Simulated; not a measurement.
```yaml
crystal:
  periodic: [false, false, false]
  atoms:
    - {symbol: Cs, position_ang: [-1.102133, -3.053788, 1.760630]}
    - {symbol: Cs, position_ang: [-0.698514, 2.316187, 1.328514]}
    - {symbol: Cs, position_ang: [1.981001, 0.647371, -3.056130]}
    - {symbol: I, position_ang: [1.801203, -0.807887, 0.528802]}
    - {symbol: I, position_ang: [0.275782, -2.541335, -1.782102]}
    - {symbol: I, position_ang: [0.432742, 3.619266, -1.891204]}
    - {symbol: I, position_ang: [-2.690071, -0.179813, 3.111489]}
basis:
  gaussian: {orbitals: def2-TZVP, initial_orbitals: start.molden}
magnetization: {spin_polarized: true, initial_magnetization: 1}
hamiltonian: {xc: {name: CAM-B3LYP}, dispersion: d4}
scf: {omitted_lower_state_checks: [starts]}
output: {orbitals: {seedname: orbitals}}
```

The file start.molden holds the orbitals of an earlier run on this structure, at another level or in another basis.

```sh
$ dft run in.yaml --threads 4 --pin off --events-out ev --progress --plain --max-ram 4787MiB
```

Q: Does this run fit into the memory that it is given?

A: No. It has 287 basis functions, and the program plans for 6 GiB where 5 GiB are given.

The CAM-B3LYP-D4/def2-TZVP single point behind this (7 atoms in its input) lasted 2.1 s of wall time on 4 threads of Intel Xeon 6975P-C. The host was shared, so the time is rough. The program was a development build.
